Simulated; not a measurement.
Input file for the program: R-HF/def2-TZVPP on BFH2 (SMILES BF), atoms moved off the minimum.

Input:
```yaml
crystal:
  periodic: [false, false, false]
  atoms:
    - {symbol: B, position_ang: [-0.09753202, -0.38102474, -0.56459518]}
    - {symbol: H, position_ang: [-1.14027475, -0.38234307, -1.11295575]}
    - {symbol: H, position_ang: [0.91200164, -0.90794105, -1.11160920]}
    - {symbol: F, position_ang: [0.11283405, 0.27526023, 0.58581589]}
basis:
  gaussian:
    orbitals: def2-TZVPP
hamiltonian:
  xc: {name: HF}
scf: {lower_state_search: off}
output: {forces: true}
```

Program output:

```
WARN dft: RAYON_NUM_THREADS=1 ignored (pool sized by the plan → 1); use --threads N
Functional definition: HF
these checks for a lower state are left out or cut short: stability, starts, cluster_reference, orbital_swaps, neighbouring_geometries, increment
integrals: 0.01 GiB planned
540 factors; their error is unknown
mean field: 0.11 GiB planned
mean field evaluation 1: about -3410.4328 eV, gradient 2.4e1 eV
mean field evaluation 2: about -3411.2805 eV, gradient 1.5e1 eV
mean field evaluation 4: about -3411.5837 eV, gradient 2.6e-1 eV
mean field evaluation 8: about -3411.6404 eV, gradient 3.3e-1 eV
mean field -3411.64047870 eV, -125.3754750993 hartree, gradient 5.5e-7 eV, S^2 0.000000; 0 other end points of the search recorded, 0 dependent functions left out
the calculation of the forces begins
reference -3411.64047870 eV, -125.3754750993 hartree; 8, 8 occupied and 82, 82 virtual orbitals, 540 factors
Total energy: -3411.64047870 eV, -125.3754750993 hartree
Atom 0 at    -0.097532    -0.381025    -0.564595 Å, force     2.162665     0.342065     0.267456 eV/Å
Atom 1 at    -1.140275    -0.382343    -1.112956 Å, force    -0.361416     0.044060     0.296209 eV/Å
Atom 2 at     0.912002    -0.907941    -1.111609 Å, force    -1.240683     0.517404     0.825136 eV/Å
Atom 3 at     0.112834     0.275260     0.585816 Å, force    -0.560566    -0.903529    -1.388801 eV/Å
Dipole moment:    -0.080514    -0.116130    -0.181915 e Å
Checks for a lower state left out: stability, starts, cluster_reference, orbital_swaps, neighbouring_geometries, increment
```

The run converged.

Cost: about 0.5 core-seconds (a rough figure).
